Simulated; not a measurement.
Series GaCl2X: PBE-D4/def2-TZVP single points on relaxed structures, gas phase. Core potentials for I, no spin–orbit coupling. Binding counts from free atoms in the multiplicity of their measured ground term, without zero-point energy. A dash marks a value that wasn't run or was left out as unsound. The structures are stationary points that may keep the symmetry of their start. Remarks come from the PBE and PBE0 runs and from stability tests at other levels; not every state was tested. HOMO above LUMO (over both spins in singlets and doublets, within one spin in higher multiplets; at PBE or PBE0), or a gap under 0.15 eV within one spin, warns that the state may not be the lowest or that an electron is smeared out.

```json
{"species": "GaCl2H (GaHCl2)", "atoms": "4", "state": "singlet", "geometry": "PBE-D4/def2-TZVP", "HOMO (eV)": "-7.73", "LUMO (eV)": "-2.54", "gap (eV)": "5.19", "vertical IE (eV)": "10.86", "vertical triplet (eV)": "5.26", "binding per atom (eV)": "2.66", "point group (within 0.1 Å)": "C2v", "remarks": "gap within one spin near zero at PBE or PBE0 (+1 doublet), gap within one spin near zero at PBE or PBE0 (triplet)"}
{"species": "GaCl2F", "atoms": "4", "state": "singlet", "geometry": "r2SCAN-D4/def2-SVP", "HOMO (eV)": "-8.26", "LUMO (eV)": "-3.05", "gap (eV)": "5.20", "vertical IE (eV)": "11.45", "vertical triplet (eV)": "5.31", "binding per atom (eV)": "3.17", "point group (within 0.1 Å)": "C2v", "remarks": "–"}
{"species": "GaCl2Br (GaBrCl2)", "atoms": "4", "state": "singlet", "geometry": "B3LYP-D4/def2-SVP", "HOMO (eV)": "-7.69", "LUMO (eV)": "-3.17", "gap (eV)": "4.53", "vertical IE (eV)": "10.55", "vertical triplet (eV)": "4.61", "binding per atom (eV)": "2.77", "point group (within 0.1 Å)": "C2v", "remarks": "–"}
{"species": "GaCl2(CN) (GaCNCl2)", "atoms": "5", "state": "singlet", "geometry": "PBE-D4/def2-SVP", "HOMO (eV)": "-8.37", "LUMO (eV)": "-3.50", "gap (eV)": "4.87", "vertical IE (eV)": "–", "vertical triplet (eV)": "5.02", "binding per atom (eV)": "4.06", "point group (within 0.1 Å)": "C2v", "remarks": "gap within one spin near zero at PBE or PBE0 (+1 doublet), HOMO above LUMO (+1 doublet), gap within one spin near zero at PBE or PBE0 (triplet)"}
{"species": "GaCl2(OH) (GaCl2OH)", "atoms": "5", "state": "singlet", "geometry": "PBE0-D4/def2-SVP", "HOMO (eV)": "-7.91", "LUMO (eV)": "-2.57", "gap (eV)": "5.34", "vertical IE (eV)": "10.91", "vertical triplet (eV)": "5.28", "binding per atom (eV)": "3.29", "point group (within 0.1 Å)": "Cs", "remarks": "gap within one spin near zero at PBE or PBE0 (+1 doublet), gap within one spin near zero at PBE or PBE0 (triplet)"}
{"species": "GaCl2(CCH) (C2HCl2Ga)", "atoms": "6", "state": "singlet", "geometry": "r2SCAN-D4/def2-SVP", "HOMO (eV)": "-7.55", "LUMO (eV)": "-2.80", "gap (eV)": "4.75", "vertical IE (eV)": "10.32", "vertical triplet (eV)": "4.57", "binding per atom (eV)": "4.03", "point group (within 0.1 Å)": "–", "remarks": "gap within one spin near zero at PBE or PBE0 (triplet)"}
{"species": "GaCl2(NH2) (GaNCl2H2)", "atoms": "6", "state": "singlet", "geometry": "PBE0-D4/def2-SVP", "HOMO (eV)": "-6.66", "LUMO (eV)": "-2.02", "gap (eV)": "4.64", "vertical IE (eV)": "9.95", "vertical triplet (eV)": "4.91", "binding per atom (eV)": "3.21", "point group (within 0.1 Å)": "C2v", "remarks": "gap within one spin near zero at PBE or PBE0 (+1 doublet), gap within one spin near zero at PBE or PBE0 (triplet)"}
{"species": "GaCl2(tBu) (C4H9Cl2Ga)", "atoms": "16", "state": "singlet", "geometry": "PBE0-D4/def2-SVP", "HOMO (eV)": "-6.70", "LUMO (eV)": "-1.96", "gap (eV)": "4.74", "vertical IE (eV)": "9.27", "vertical triplet (eV)": "4.68", "binding per atom (eV)": "3.94", "point group (within 0.1 Å)": "–", "remarks": "gap within one spin near zero at PBE or PBE0 (triplet)"}
```

(1) Estimate the rows for GaCl2I (GaICl2) (singlet, PBE0-D4/def2-SVP geometry); GaCl2(SiH3) (GaSiH3Cl2) (singlet, PBE-D4/def2-SVP geometry); GaCl2Me (CH3Cl2Ga) (singlet, r2SCAN-D4/def2-SVP geometry).

(1) 
```
                species  atoms    state            geometry  HOMO (eV)  LUMO (eV)  gap (eV)  vertical IE (eV)  vertical triplet (eV)  binding per atom (eV)  point group (within 0.1 Å)                                                                                                            remarks
        GaCl2I (GaICl2)      4  singlet    PBE0-D4/def2-SVP      -7.12      -3.11      4.01             10.00                   4.21                   2.64                         C2v                                                                                                                  –
GaCl2(SiH3) (GaSiH3Cl2)      7  singlet     PBE-D4/def2-SVP      -7.28      -2.84      4.44              9.96                   4.22                   2.85                          Cs                                                                                                                  –
     GaCl2Me (CH3Cl2Ga)      7  singlet  r2SCAN-D4/def2-SVP      -7.47      -2.00      5.46             10.34                   5.41                   3.44                           –  gap within one spin near zero at PBE or PBE0 (+1 doublet), gap within one spin near zero at PBE or PBE0 (triplet)
```

The gap (eV) runs from 4.01 (GaCl2I) to 5.46 (GaCl2Me). The vertical IE (eV) runs from 9.27 (GaCl2(tBu)) to 11.45 (GaCl2F). The vertical triplet (eV) runs from 4.21 (GaCl2I) to 5.41 (GaCl2Me).

Wall time of the runs, where recorded: PBE0-D4/def2-TZVP single point (11 runs, 4 to 16 atoms), 1.4 to 24 s each; PBE-D4/def2-TZVP relaxation (4 atoms), 2.1 s; PBE-D4/def2-TZVP single point (32 runs, 4 to 16 atoms), 0.7 to 23 s each; PBE-D4/def2-SVP relaxation (2 runs, 5 to 7 atoms), 3 to 4 s each; B3LYP-D4/def2-SVP relaxation (4 atoms), 6.5 s; r2SCAN-D4/def2-SVP relaxation (3 runs, 4 to 7 atoms), 6.5 to 10 s each; PBE0-D4/def2-SVP relaxation (4 runs, 4 to 16 atoms), 8.5 to 35 s each. They ran on 4 threads of various Arm Neoverse and Intel Xeon processors. Launch command of the longest: `dft run in.yaml --threads 4 --pin off --events-out ev --progress --plain --max-ram 4787MiB`. This isn't a like-for-like benchmark. The hosts were shared, and the program was a development build.
